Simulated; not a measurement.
Reactions of F₂H₃NOZr, SMILES `[NH2][Zr]([OH])([F])[F]`.

Gas-phase electronic energies from the program, PBE0-D4/def2-TZVP geometries. CBS: MP2 limit from def2 TZ/QZ plus the TZ coupled-cluster correction, frozen cores. This one scheme is used for every species. def2 core potentials past Kr. For Se, Zr outer-core shells are correlated without core-valence functions, which leaves a few kJ/mol of doubt a bond. Scalar relativity is left out up to krypton. One conformer a species, not always the lowest.

```
                                                            reaction  MP2/CBS(def2) (eV)  CCSD(T)/CBS(def2) (eV)
  `[NH2][Zr]([OH])([F])[F]` + NH₃ → `[NH2][Zr]([NH2])([F])[F]` + H₂O                0.72                    0.71
     `[NH2][Zr]([OH])([F])[F]` + H–F → `[OH][Zr]([F])([F])[F]` + NH₃               -1.15                   -1.17
   `[NH2][Zr]([OH])([F])[F]` + CH₄ → `[CH3][Zr]([OH])([F])[F]` + NH₃                1.13                    1.10
  `[NH2][Zr]([OH])([F])[F]` + CH₄ → `[CH3][Zr]([NH2])([F])[F]` + H₂O                1.85                    1.81
    `[NH2][Zr]([OH])([F])[F]` + H₂O → `[OH][Zr]([OH])([F])[F]` + NH₃               -0.72                   -0.71
    `[NH2][Zr]([OH])([F])[F]` + H–F → `[NH2][Zr]([F])([F])[F]` + H₂O               -0.42                   -0.45
`[NH2][Zr]([OH])([F])[F]` + CH₃OH → `C[O][Zr]([NH2])([OH])[F]` + H–F                0.33                    0.37
  `[NH2][Zr]([OH])([F])[F]` + H₂Se → `[OH][Zr]([F])([F])[SeH]` + NH₃               -0.48                   -0.44
    `[NH2][Zr]([OH])([F])[F]` + H₂S → `[OH][Zr]([F])([F])[SH]` + NH₃               -0.34                   -0.32
 `[NH2][Zr]([OH])([F])[F]` + CH₄ → `[CH3][Zr]([NH2])([OH])[F]` + H–F                2.29                    2.29
```

Largest T1 diagnostic: 0.017, for `[OH][Zr]([F])([F])[SH]`.

Wall-clock times of runs on species here (2 to 12 atoms): PBE0-D4/def2-TZVP relaxation (18 runs), 0.6 s to 2.6 min each on 2 to 4 threads, plus one NVIDIA H100 GPU for 3 of the runs; PBE0-D4/def2-TZVP vibrational analysis (16 runs), 0.8 s to 2.7 min each on 2 to 4 threads, plus one NVIDIA H100 GPU for one of the runs. They ran on various AMD EPYC, Arm Neoverse and Intel Xeon processors (where recorded). Some hosts and some GPUs were shared with other jobs. The program was a development build.
